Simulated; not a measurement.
Reactions of C₅H₈, SMILES `C=C=CCC`.

Program: an electronic-structure code. Geometries: PBE0-D4/def2-TZVP. ΔE: electronic, gas phase. CCSD(T)/CBS is the MP2 limit (def2-TZVPP, def2-QZVPP) plus CCSD(T) − MP2 in def2-TZVPP, frozen cores. This one scheme is used for every species. Functionals use def2-TZVPP. For Ge, Mg outer-core shells are correlated without core-valence functions, which leaves a few kJ/mol of doubt a bond. Scalar relativity is left out up to krypton. Each species was taken in one conformer, which may not be the lowest.

| reaction | CCSD(T)/CBS(def2) (eV) |
| --- | --- |
| `C=C=CCC` + H₂O → `C=C=CCO` + CH₄ | 0.43 |
| `C=C=CCC` → `C1=CCCC1` | -1.18 |
| `C=C=CCC` + `N=CCCl` → `C/N=C\CCl` + `C=C=CC` | ? |
| `C=C=CCC` → `C1C[C@H]2C[C@@H]12` | 0.10 |
| `C=C=CCC` + `[CH3][GeH3]` → `C[CH2][GeH2][CH3]` + `C=C=C` | ? |
| `C=C=CCC` + H₂O → `C=C=CO` + `CC` | 0.55 |
| `C=C=CCC` → `C=CCC=C` | -0.39 |
| `C=C=CCC` → `CC1=CC1C` | 0.72 |
| `C=C=CCC` + `OB(Cl)Cl` → `CCOB(Cl)Cl` + `C=C=C` | 0.44 |
| `C=C=CCC` + `[OH][MgH]` → `C[O][MgH]` + `C=C=CC` | ? |

Task: Fill in the missing values. (Estimate.)

Result: Computed: `C=C=CCC` + `N=CCCl` → `C/N=C\CCl` + `C=C=CC`: +0.36 eV; `C=C=CCC` + `[CH3][GeH3]` → `C[CH2][GeH2][CH3]` + `C=C=C`: -0.16 eV; `C=C=CCC` + `[OH][MgH]` → `C[O][MgH]` + `C=C=CC`: +0.63 eV.

Largest T1 diagnostic: 0.013, for `C=C=CO`.

Wall times of runs on species here (3 to 14 atoms): PBE0-D4/def2-TZVPP single point (20 runs), 0.2 to 39 s each; PBE0-D4/def2-TZVP vibrational analysis (17 runs), 0.8 s to 2.7 min each. They ran on 2 to 4 threads of various AMD EPYC, Arm Neoverse and Intel Xeon processors (where recorded). Some hosts were shared, so the times are rough. The program was a development build.
